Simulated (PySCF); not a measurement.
## How methods differ on the ionisation energy of Fr⁴⁸⁺

Fr⁴⁸⁺ [Kr] 4d3 (4F) → Fr⁴⁹⁺ [Kr] 4d2 (3F), as a difference of total energies. Computed with PySCF 2.14 in an even-tempered Gaussian basis (18 s from 5.9 bohr⁻², ratio 2.5; 14 p from 7.6 bohr⁻², ratio 2.5; 8 d from 7.6 bohr⁻², ratio 2.5; 4 f from 33 bohr⁻², ratio 2.7; 3 g from 49 bohr⁻², ratio 2.7), with scalar relativity by spin-free X2C-1e. Correlated levels: outer shells: [Ar] 3d10 frozen; virtual orbitals above 40 to 60 times the deepest correlated orbital energy dropped. The calculations carry no spin-orbit coupling.

| method | ionisation energy (eV) |
| --- | --- |
| UHF | 2612.2 |
| LDA | 2613.5 |
| PBE | 2613.7 |
| PBE0 | 2613.8 |
| r2SCAN | 2614.3 |
| MP2 (outer shells) | 2612.1 |
| SCS-MP2 (outer shells) | 2611.9 |

Spin-orbit coupling is strong in these open shells (close to jj coupling). The scalar numbers leave it out and a first-order estimate fails, so it can dominate the gap to the real levels.

Breit and QED terms and the two-electron picture change are absent.

For comparison: 2631 ± 4 eV (theoretical estimate listed by NIST; NIST Atomic Spectra Database, ionization energies).
